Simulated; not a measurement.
Someone proposes this structure and relaxes it. [diphosphane]+ (intended: bonds P1–P2, P1–H3, P1–H4, P2–H5, P2–H6), flat 2D drawing taken as the geometry.

```xyz
6

P     -1.0826     0.0000     0.0000
P      1.0826     0.0000     0.0000
H     -1.7795     1.2071     0.0000
H     -1.7796    -1.2073     0.0000
H      1.7795    -1.2071     0.0000
H      1.7796     1.2073     0.0000
```
Charge +1, spin multiplicity 2.

**Question.** Where does a relaxation with PBE/def2-TZVP, unrestricted as run take it?

**Answer.** After 4 energy evaluations the energy has fallen by 0.111 eV and the intended bonds are there. The end point (D2h): saddle of order 3, 825i, 773i, 376i cm⁻¹. The lowest imaginary mode moves mainly H4, H3, H6, H5. The symmetry of the start probably held the run here.
Followed downhill from there, the structure relaxes by a further 0.83 eV and now the bonds are those of the previous point (now against before: P–P 2.13 against 2.06 Å; sorted bond angles differing by up to 14°; H–P–P–H torsions 0/115° against 0/180°). The end point (C2v): first-order saddle, 435i cm⁻¹. The lowest imaginary mode moves mainly H4, H3, H6, H5.
Followed downhill from there, the structure relaxes by a further 0.086 eV and now the bonds are those of the previous point (now against before: P–P 2.17 against 2.13 Å; sorted bond angles differing by up to 15°; H–P–P–H torsions 19/116° against 0/115°). The end point (Cs): first-order saddle, 75i cm⁻¹. The lowest imaginary mode moves mainly H6, H5, H4, H3.
Pushed off the saddle, the structure relaxes by a further 0.001 eV and now the bonds are those of the previous point (now against before: another conformation, H–P–P–H torsions 1/39/97/136° against 19/116°). The end point (C1): minimum.

Final geometry:
Bonds (Å): P1–P2 2.169, P1–H3 1.430, P1–H4 1.435, P2–H5 1.416, P2–H6 1.418; angles (°): P2–P1–H3 91.2, P2–P1–H4 91.7, H3–P1–H4 97.2, P1–P2–H5 115.5, P1–P2–H6 120.4, H5–P2–H6 109.8.

Another start of this set ends 0.400 eV lower at this level (same bonds; that end against this one: sorted bond angles differing by up to 18°; H–P–P–H torsions 74/180° against 1/39/97/136°; C2h). At the end point <S²> = 0.75. Bonds are judged by distance (1.2 times the sum of covalent radii, 1.32 for bridging hydrogen, 1.5 where pieces are held stiffly; atoms across a flat four-ring of two O, N, S or halogen bridges, and doubly bridged s-block atoms, are not joined).
